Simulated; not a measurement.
Input:

Input:
```yaml
crystal:
  periodic: [false, false, false]
  atoms:
    - {symbol: Sr, position_ang: [0.00228742, 0.00662139, -0.00198505]}
    - {symbol: Cl, position_ang: [1.86999246, 0.49889456, -1.75561230]}
    - {symbol: Cl, position_ang: [-1.85810052, -0.46684820, 1.76483741]}
basis:
  gaussian:
    orbitals: def2-TZVP
hamiltonian:
  xc: b3lyp
  dispersion: d3bj
total_charge: 1
magnetization: {spin_polarized: true, initial_magnetization: 1}
relax: {f_tol: 0.002, max_steps: 150}
```

Task: Predict the final energy.

Result: -951.02858 Eh (B3LYP-D3(BJ)/def2-TZVP). The basis has 107 functions.
